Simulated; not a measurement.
Neutral lawrencium, 103 electrons, occupied as [Rn] 5f14 7s2 7p1.

Calculated with a radial shooting solver on a logarithmic mesh with Libxc functionals: Dirac Kohn-Sham, Slater X-alpha with alpha = 0.964, spin-unpolarised, spherical densities, point nucleus; open shells are shared between the two j in proportion to 2j + 1.

Energy parts (hartree):
total: -38008.9656
kinetic: 50547.4889
electron-nucleus: -101696.0349
Hartree: 13963.0743
exchange: -823.4939

Orbitals (lengths in bohr, moments of r in powers of bohr; r(90%) holds 90 % of the orbital's charge):
\begin{tabular}{lrrr}
orbital & occ. & eigenvalue (hartree) & r(90%) \\ \hline
1s1/2 & 2 & -5671.680 & 0.0214 \\
2s1/2 & 2 & -1111.207 & 0.0749 \\
2p1/2 & 2 & -1075.696 & 0.0641 \\
2p3/2 & 4 & -822.1016 & 0.0799 \\
3s1/2 & 2 & -291.1597 & 0.182 \\
3p1/2 & 2 & -274.9711 & 0.174 \\
3p3/2 & 4 & -214.6703 & 0.203 \\
3d3/2 & 4 & -190.3094 & 0.181 \\
3d5/2 & 6 & -179.0014 & 0.188 \\
4s1/2 & 2 & -79.34143 & 0.378 \\
4p1/2 & 2 & -71.78501 & 0.378 \\
4p3/2 & 4 & -55.11837 & 0.433 \\
4d3/2 & 4 & -43.52732 & 0.432 \\
4d5/2 & 6 & -40.61698 & 0.448 \\
4f5/2 & 6 & -25.29789 & 0.436 \\
4f7/2 & 8 & -24.46832 & 0.443 \\
5s1/2 & 2 & -18.80663 & 0.749 \\
5p1/2 & 2 & -15.62192 & 0.775 \\
5p3/2 & 4 & -11.16555 & 0.892 \\
5d3/2 & 4 & -6.58336 & 0.985 \\
5d5/2 & 6 & -5.92854 & 1.03 \\
5f5/2 & 6 & -0.79365 & 1.47 \\
5f7/2 & 8 & -0.68830 & 1.53 \\
6s1/2 & 2 & -2.87528 & 1.64 \\
6p1/2 & 2 & -1.89102 & 1.84 \\
6p3/2 & 4 & -1.16905 & 2.24 \\
7s1/2 & 2 & -0.28238 & 4.62 \\
7p1/2 & 0.333333 & -0.12510 & 6.07 \\
7p3/2 & 0.666667 & -0.07497 & 7.53 \\
\end{tabular}

The highest occupied level is 7p3/2 at -2.040 eV. For comparison, the ionisation energy in NIST's Atomic Spectra Database is 4.96 eV (measured). In exact Kohn-Sham theory the highest level is minus the ionisation energy, but local and semilocal functionals leave it too shallow, through self-interaction and a potential that decays too fast; potentials with the right tail come closer. The density falls to 0.001 e/bohr^3 at r = 5.13 bohr.

Beside tabulated values, note that spin-unpolarised runs miss the spin-polarisation part of the exchange energy of open shells.

Time and hardware: the run behind this needed 0.26 s on one thread (processor not recorded).
